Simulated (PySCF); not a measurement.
Two structures of CH6BClO, closed shell, reached by relaxing down either side of one saddle point (PBE0-D4/def2-TZVP). Energies are electronic, without zero-point energy. Program: PySCF 2.14 with density fitting (its default auxiliary sets; JK sets also for MP2 and CCSD(T)). Basis: def2-TZVPP and def2-QZVPP. Cores are frozen in the correlated methods. Extrapolation: Hartree–Fock as exp(−7.88 √X), correlation as X^−2.97. First:

| atom | x (Å) | y (Å) | z (Å) |
| --- | --- | --- | --- |
| B1 | -0.9202 | -0.4208 | -0.8780 |
| Cl2 | 0.0584 | 0.3740 | -2.2321 |
| H3 | -0.6093 | -1.5638 | -0.6899 |
| H4 | -2.0876 | -0.1589 | -0.9574 |
| H5 | -0.5887 | 1.2810 | 0.3220 |
| O6 | -0.4582 | 0.3352 | 0.4717 |
| C7 | 0.8963 | 0.0958 | 0.9070 |
| H8 | 1.5920 | 0.3656 | 0.1132 |
| H9 | 0.9565 | -0.9684 | 1.1163 |
| H10 | 1.0732 | 0.6743 | 1.8123 |

Second:

| atom | x (Å) | y (Å) | z (Å) |
| --- | --- | --- | --- |
| B1 | -0.9324 | -1.1186 | -0.2972 |
| Cl2 | -0.6120 | 2.8119 | -1.3476 |
| H3 | -0.6265 | -2.1559 | 0.2224 |
| H4 | -1.8920 | -0.9831 | -0.9945 |
| H5 | -0.5079 | 1.6087 | -0.8689 |
| O6 | -0.1708 | -0.0265 | -0.1036 |
| C7 | 1.0004 | -0.0337 | 0.7011 |
| H8 | 1.8427 | 0.2944 | 0.0912 |
| H9 | 1.1904 | -1.0351 | 1.0922 |
| H10 | 0.8621 | 0.6676 | 1.5249 |

Question: Which bonds change from the first to the second?

Answer: BH₂Cl ([BH2][Cl]) + CH₄O ([CH3][OH]) → CH₅BO ([BH2][O][CH3]) + HCl; bonds formed: Cl2–H5; dative contacts that become bonds: B1–O6; bonds broken: B1–Cl2, H5–O6.

Question: Give the saddle point's structure and its height above each. (Judge from chemistry; the value comes from the calculation.)

Answer: Computed: 89.9 kJ/mol above the first and 87.8 kJ/mol above the second (CCSD(T) at an estimated basis limit (MP2 extrapolated from triple and quadruple zeta, plus CCSD(T) − MP2 in triple zeta)).
B1  (-0.825, -0.411, -0.829)
Cl2  (-0.181, 1.592, -1.729)
H3  (-0.051, -1.210, -1.260)
H4  (-1.980, -0.389, -1.110)
H5  (-0.317, 1.226, -0.290)
O6  (-0.503, 0.194, 0.461)
C7  (0.734, -0.180, 1.069)
H8  (1.569, 0.005, 0.388)
H9  (0.702, -1.239, 1.325)
H10  (0.852, 0.413, 1.975)
(Å)

The T1 diagnostic stays at or below 0.013.

The step is the kind of ligand exchange by which a precursor binds to a hydroxyl group, or is hydrolysed, in atomic layer deposition of oxides.

Labels in which every atom is bracketed show which atoms are joined, not bond orders.

For scale, one of the runs: CCSD(T)/def2-TZVPP, 219 basis functions, launched by `OMP_NUM_THREADS=4 python run.py`. The run took 10 min on 4 CPU threads of an Arm Neoverse V1 (shared host), with 3.5 GiB of host memory at its peak.
